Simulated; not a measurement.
Values are calculated unless marked as measured or tabulated.
Charge is removed step by step from the 6s down level of Ra+, starting from [Xe] 4f14 5d10 6s(up 1, down 1) 6p6 7s1. Code: a radial shooting solver on a logarithmic mesh with Libxc functionals. Model: scalar-relativistic Kohn-Sham, PBE, spin-polarised, spherical densities, finite nucleus; open shells are filled with parallel spins first (spin-orbit coupling, left out, can overturn this in heavy ions); Fermi nuclear charge, rms radius 5.7211 fm.

| removed (e) | E - E(0) (eV) | eigenvalue (eV) | E minus straight line (eV) |
|---|---|---|---|
| 0 | 0.000 | -40.540 | 0.000 |
| 0.25 | 10.459 | -43.180 | -1.010 |
| 0.5 | 21.585 | -45.869 | -1.355 |
| 0.75 | 33.388 | -48.603 | -1.022 |
| 1 | 45.879 | -51.378 | 0.000 |

Removing the whole electron costs 45.879 eV by Delta-SCF, against 40.540 eV from minus the eigenvalue at the starting occupation. Slater's transition state (half an electron removed) gives 45.869 eV. Integrating minus the eigenvalue over the occupation (Janak's theorem) gives 45.899 eV. In this scalar-relativistic scheme the density is built from large components alone, so the theorem holds only approximately. The mean slope of the eigenvalue, de/dn, is 10.8 eV per electron.

Run times: 5 timed runs behind this took 0.4 to 0.43 s of wall time each (median 0.42 s), on one thread (processor not recorded).
